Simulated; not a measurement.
`NCC[SiH2]F` + `N=CF` → `F/C=N/[SiH2]F` + `CCN`  (ligand exchange at the Si–C bond)

Isolated molecules relaxed with PBE0-D4/def2-TZVP; ΔE leaves out vibrations. CBS: MP2 limit from def2 TZ/QZ plus the TZ coupled-cluster correction, frozen cores. This one scheme is used for every species. Functionals use def2-TZVPP. One conformer a species, not always the lowest.

Q: Is it downhill or uphill in electronic energy at CCSD(T)/CBS, and by how much? (An estimate is asked.)

A: Computed: Downhill: ΔE = -15.8 kcal/mol.

Q: What do these levels give: LDA (SPW92), ωB97M-V, B2PLYP, r2SCAN, r2SCANh, r2SCAN0, BHLYP, LC-ωPBE, CCSD(T)/def2-SVP, CCSD/def2-TZVPP, CCSD(T)/def2-TZVPP, HF/CBS(def2)? (Best estimate.)

A: the program gave: LDA (SPW92) -15.6, ωB97M-V -16.0, B2PLYP -17.6, r2SCAN -16.9, r2SCANh -16.9, r2SCAN0 -16.9, BHLYP -18.2, LC-ωPBE -15.8, CCSD(T)/def2-SVP -15.1, CCSD/def2-TZVPP -16.0, CCSD(T)/def2-TZVPP -15.8, HF/CBS(def2) -19.2 kcal/mol.

Largest T1 diagnostic among the species: 0.013.

In def2-TZVPP, CCSD(T) changes the Hartree–Fock value by +3.2 kcal/mol (the triples alone add +0.2 kcal/mol) and MP2 changes it by +2.3 kcal/mol. Leaving LDA and LC-ωPBE aside and taking each functional with its dispersion term where it has one, the values, not all of them listed here, spread over 2.4 kcal/mol, from BHLYP-D4 to revPBE-D4.

Wall times of runs on species here (5 to 13 atoms): revPBE-D4/def2-TZVPP single point (4 runs), 0.65 to 2.4 s each; PBE0-D4/def2-TZVP vibrational analysis (4 runs), 18 s to 2.9 min each. They ran on 2 to 4 threads of Arm Neoverse V1 or Arm Neoverse V2 (where recorded). Some hosts were shared, so the times are rough. The program was a development build.
